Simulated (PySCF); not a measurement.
Geometry:
```tsv
atom	x (Å)	y (Å)	z (Å)
Hf1	-0.473	0.171	0.149
O2	-2.067	-0.011	1.205
C3	-3.183	-0.300	1.969
O4	-0.464	-1.097	-1.297
C5	-0.368	-1.966	-2.368
O6	1.108	-0.004	1.228
C7	2.276	-0.171	1.950
S8	-0.515	2.487	-0.747
Si9	1.438	2.371	-1.595
H10	-2.933	-0.333	3.044
H11	-3.961	0.469	1.826
H12	-3.617	-1.277	1.688
H13	-0.256	-3.010	-2.025
H14	-1.271	-1.914	-3.002
H15	0.504	-1.722	-3.000
H16	2.145	-0.921	2.750
H17	2.581	0.779	2.424
H18	3.101	-0.507	1.299
H19	1.441	2.917	-2.984
H20	1.887	0.939	-1.666
H21	2.440	3.116	-0.776
```

Geometry: PBE0-D3(BJ)/def2-SVP; GIAO shifts from PySCF 2.14, gas phase, scalar relativity only through the core potential, averaged over equivalent atoms.

At PBE0/pcSseg-1 (def2-TZVP on Hf) (250 basis functions, 78 s wall time on 1 thread of an Arm Neoverse V2, shared host):
```tsv
atoms	δ (ppm)
O2/O4/O6	173.6
C3/C5/C7	60.6
S8	-190.1
Si9	-61.7
H19/H20/H21	4.79
H10/H11/H12/H13/H14/H15/H16/H17/H18	3.99
```

References, each an isolated molecule treated in the same way: 17O (334.56 ppm) against H2O; 13C (184.41 ppm), 29Si (351.99 ppm), 1H (31.27 ppm) against TMS; CS2 for 33S (495.66 ppm).

Predict the values at wB97X-D/pcSseg-1 (def2-TZVP on Hf) on the same geometry.

Answers


```tsv
atoms	δ at wB97X-D/pcSseg-1 (def2-TZVP on Hf)	change
O2/O4/O6	161.0	-12.6
C3/C5/C7	59.9	-0.7
S8	-205.8	-15.7
Si9	-60.1	+1.6
H19/H20/H21	4.70	-0.09
H10/H11/H12/H13/H14/H15/H16/H17/H18	3.91	-0.08
```

Scale: H2O for 17O (σref 333.19); 13C (σref 184.54), 29Si (σref 352.93), 1H (σref 31.38) against TMS; 33S (σref 493.71) vs CS2 (reference shieldings calculated alike).

The largest change is at S8 (sulfur bonded to Hf, Si). Cost: 250 basis functions, 78 s wall time on 1 thread of an Arm Neoverse V2, shared host.

Hf is described by an effective core potential, so it has no shielding of its own here; spin–orbit effects on the atoms bonded to it, which can be large, are absent, and the values of these neighbours are rough. Experimental scales use liquid or dissolved standards, which lie at an offset from isolated H2O (liquid H2O: subtract about 36 ppm).
